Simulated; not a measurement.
All-electron atom: Ir+ in [Kr] 4d10 4f14 5s2 5p5.75 5d7 6s1 7s0.25 (fractional occupations, a model configuration). Method: scalar-relativistic Kohn-Sham, PBE, spin-polarised, spherical densities, finite nucleus; open shells are filled with parallel spins first (spin-orbit coupling, left out, can overturn this in heavy ions); Fermi nuclear charge, rms radius 5.4032 fm; computed with a radial shooting solver on a logarithmic mesh with Libxc functionals.

Normalised radial functions P(r) = r R(r), r in bohr:

r         5d down    7s up
0.001757   0.0000   0.0153
0.002439   0.0001   0.0188
0.003385   0.0002   0.0226
0.0047     0.0004   0.0259
0.006524   0.0010   0.0280
0.009129   0.0025   0.0271
0.01267    0.0059   0.0213
0.01759    0.0134   0.0086
0.02442    0.0291  -0.0109
0.0339     0.0597  -0.0323
0.04744    0.1139  -0.0437
0.06586    0.1881  -0.0283
0.09142    0.2567   0.0163
0.1269     0.2533   0.0588
0.1776     0.0946   0.0415
0.2465    -0.1912  -0.0414
0.3422    -0.3970  -0.0887
0.4751    -0.2689  -0.0069
0.6595     0.1864   0.1194
0.9229     0.6719   0.1062
1.281      0.8549  -0.0720
1.778      0.7177  -0.2303
2.469      0.4426  -0.1794
3.427      0.1992   0.0905
4.796      0.0576   0.3841
6.657      0.0098   0.4458
9.242      0.0008   0.2738
12.83      0.0000   0.0835
17.81      0.0000   0.0099

5d down: eigenvalue -15.659 eV, 2 radial nodes at r = 0.200, 0.586 bohr, <r> = 1.64 bohr, 90 % of the charge inside 2.56 bohr. 7s up: eigenvalue -4.376 eV, 6 radial nodes at r = 0.0206, 0.0823, 0.212, 0.483, 1.14, 3.12 bohr, <r> = 6.65 bohr, 90 % of the charge inside 9.51 bohr.

The run behind this took 0.41 s (wall time) on one thread (processor not recorded).
